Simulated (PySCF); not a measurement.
A side-by-side comparison of computed properties.

First species: C5H10FN.
SMILES with atom numbers: `[CH2:1]=[N:2][C:3]([CH3:4])([CH3:5])[CH2:6][F:7]` (hydrogens: H8, H9 on C1; H10, H11, H12 on C4; H13, H14, H15 on C5; H16, H17 on C6)

Second species: C3H9N2 (charge +1).
Atom-mapped SMILES: `[CH3:1]/[N:2]=[CH:3]\[CH2:4][NH3+:5]` (hydrogens: H6, H7, H8 on C1; H9 on C3; H10, H11 on C4; H12, H13, H14 on N5)

Levels: PBE0/def2-SVPD for HOMO energy, LUMO energy, HOMO–LUMO gap, static isotropic polarisability and electronic spatial extent ⟨r²⟩ about the centre of nuclear charge; TDDFT PBE0/def2-SVPD for lowest singlet excitation; TDA PBE0/def2-SVPD for lowest triplet excitation (Tamm–Dancoff); GFN2-xTB for rotational constant A and rotational constant C. Geometries: GFN2-xTB. Each structure is a single optimised conformer of the isolated species, non-relativistic unless stated; the electronic structure was computed with PySCF and density fitting.

Dipoles, sizes and rotational constants follow the conformer. The torsions of the flexible species, by atom-mapped SMILES:
- `[CH2:1]=[N:2][C:3]([CH3:4])([CH3:5])[CH2:6][F:7]`: C1–N2–C3–C4 -139°, N2–C3–C6–F7 -68°
- `[CH3:1]/[N:2]=[CH:3]\[CH2:4][NH3+:5]`: N2–C3–C4–N5 180°

(1) Which has the higher LUMO energy?

(2) Which of the two has the higher HOMO energy, and by how much?

(3) Which has the higher ⟨r²⟩?

(4) Which has the higher rotational constant A?

(5) Which of the two has the higher T1 energy, and by how much?

(6) Which of the two has the higher S1 energy, and by how much?

(7) Which of the two has the higher rotational constant C, and by how much?

(8) Which has the higher HOMO–LUMO gap?

## Answers

(1) The first: -0.30 eV against -5.10 eV, a difference of 4.80 eV.

(2) The first: -7.15 eV against -11.23 eV, a difference of 4.08 eV.

(3) The first: 764 bohr² against 558 bohr², a difference of 206 bohr².

(4) The second: 16.169 GHz against 2.845 GHz, a difference of 13.324 GHz.

(5) The first: 3.99 eV against 3.66 eV, a difference of 0.33 eV.

(6) The first: 4.82 eV against 4.50 eV, a difference of 0.32 eV.

(7) The second: 2.192 GHz against 1.943 GHz, a difference of 0.249 GHz.

(8) The first: 6.85 eV against 6.13 eV, a difference of 0.72 eV.

On the first: The polarisability is 10.36 Å³ as a volume (1 au = 0.148185 Å³), or 1.25 au for each of the 56 electrons. No computed singlet falls in the visible range (750 to 380 nm, 1.65 to 3.26 eV); S1 lies 1.56 eV above its blue end.

On the second: No computed singlet falls in the visible range (750 to 380 nm, 1.65 to 3.26 eV); S1 lies 1.24 eV above its blue end. The polarisability is 7.59 Å³ as a volume (1 au = 0.148185 Å³), or 1.28 au for each of the 40 electrons.

Run times: of two timed runs behind this (TDDFT PBE0/def2-SVPD; inputs of 14 to 17 atoms), the shorter took 15 s of wall time and the longer 84 s, on one thread of AMD EPYC or Arm Neoverse V1. The hosts were shared with other jobs, which can slow a run.
